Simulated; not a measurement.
The numbers below are computed, except where a source is named.
Species: Md. Configuration: [Rn] 5f13 7s2.

Level of theory: Dirac Kohn-Sham, LDA (Slater exchange, Perdew-Wang correlation), spin-unpolarised, spherical densities, point nucleus; open shells fill j = l - 1/2 first (a radial shooting solver on a logarithmic mesh with Libxc functionals).

Energy parts (hartree):
| part | energy |
|---|---|
| total | -35840.5867 |
| kinetic | 46842.6936 |
| electron-nucleus | -95316.0510 |
| Hartree | 13187.9609 |
| exchange-correlation | -555.1902 |

Orbitals (lengths in bohr, moments of r in powers of bohr; r(max) is where P^2 peaks):
orbital,occ.,eigenvalue (hartree),<r^4>,r(max)
1s1/2,2,-5370.410,1.163e-07,0.006745
2s1/2,2,-1040.400,0.00001499,0.04174
2p1/2,2,-1005.677,8.323e-06,0.02890
2p3/2,4,-779.1662,0.00001882,0.03910
3s1/2,2,-270.0289,0.0005339,0.1187
3p1/2,2,-254.3477,0.0004452,0.1092
3p3/2,4,-200.8834,0.0008040,0.1292
3d3/2,4,-177.1851,0.0004960,0.09854
3d5/2,6,-167.0106,0.0005828,0.1037
4s1/2,2,-72.25938,0.01037,0.2630
4p1/2,2,-65.03199,0.01033,0.2582
4p3/2,4,-50.44321,0.01742,0.2961
4d3/2,4,-39.31362,0.01730,0.2825
4d5/2,6,-36.74485,0.01982,0.2929
4f5/2,6,-22.06247,0.01818,0.2436
4f7/2,8,-21.34444,0.01938,0.2480
5s1/2,2,-16.64272,0.1667,0.5334
5p1/2,2,-13.64882,0.1921,0.5439
5p3/2,4,-9.81364,0.3302,0.6191
5d3/2,4,-5.50905,0.5047,0.6537
5d5/2,6,-4.94599,0.5917,0.6772
5f5/2,6,-0.24097,5.152,0.7978
5f7/2,7,-0.16230,7.080,0.8156
6s1/2,2,-2.27424,4.169,1.118
6p1/2,2,-1.38742,6.930,1.211
6p3/2,4,-0.81339,16.10,1.441
7s1/2,2,-0.15866,416.9,3.115

The highest occupied level is 7s1/2 at -4.317 eV. The density falls to 0.001 e/bohr^3 at r = 4.96 bohr. For comparison, the ionisation energy in NIST's Atomic Spectra Database is 6.6 eV (semi-empirical). In exact Kohn-Sham theory the highest level is minus the ionisation energy, but local and semilocal functionals leave it too shallow, through self-interaction and a potential that decays too fast; potentials with the right tail come closer.

Beside tabulated values, note that spin-unpolarised runs miss the spin-polarisation part of the exchange energy of open shells.

Run time: the run behind this took 0.31 s (wall time) on one thread (processor not recorded).
